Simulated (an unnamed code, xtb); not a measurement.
# Isomers of C6H5ClF+ in order of energy

4 gas-phase structures of C6H5ClF+, from a drawn sample of its isomers (lower ones may exist). Each was relaxed with GFN2-xTB:

A. `C/C=C(\F)c1c[c+]1Cl`, a singlet
B. `FC1=CC=C[C+](Cl)C1`, a singlet
C. `F[C+]1C=C(Cl)C=CC1`, a singlet
D. `FC1=CC=C[C@H](Cl)[CH+]1`, a singlet

Q: Estimate their order in r2SCAN-D4/def2-SVP energy at these geometries, lowest first.

A: Calculated order at r2SCAN-D4/def2-SVP: C (0.0), B (1.4), D (25.8), A (52.9) kcal/mol.

Energies above the lowest of each column, in kcal/mol; the last columns are at PBE-D3(BJ)/def2-SVP geometries and were run for some of them only (a dash: not run or not comparable):

```
structure  GFN2-xTB  HF/STO-3G  r2SCAN-D4/def2-SVP  PBE-D3(BJ)/def2-SVP  CCSD(T)/def2-SVP + ΔMP2/def2-TZVPP
        C       0.0        0.0                 0.0                  0.0                                 0.0
        B       1.5        1.3                 1.4                  1.4                                 2.3
        D      24.5       25.0                25.8                 24.3                                21.8
        A      54.9       64.8                52.9                    –                                   –
```

Every level run on C puts it lowest or level with the lowest. Flexible structures stand in one conformer each, not always the lowest. Frequencies (GFN2-xTB) were run for B, C, D alone. ΔMP2 is the change of the MP2 energy from the smaller to the larger basis.

Over these structures GFN2-xTB departs from r2SCAN-D4/def2-SVP by 0.9 kcal/mol on average once a common shift is removed. The r2SCAN-D4/def2-SVP energy: about 2.2 s on a shared host (unnamed code, xtb 6.7.1).
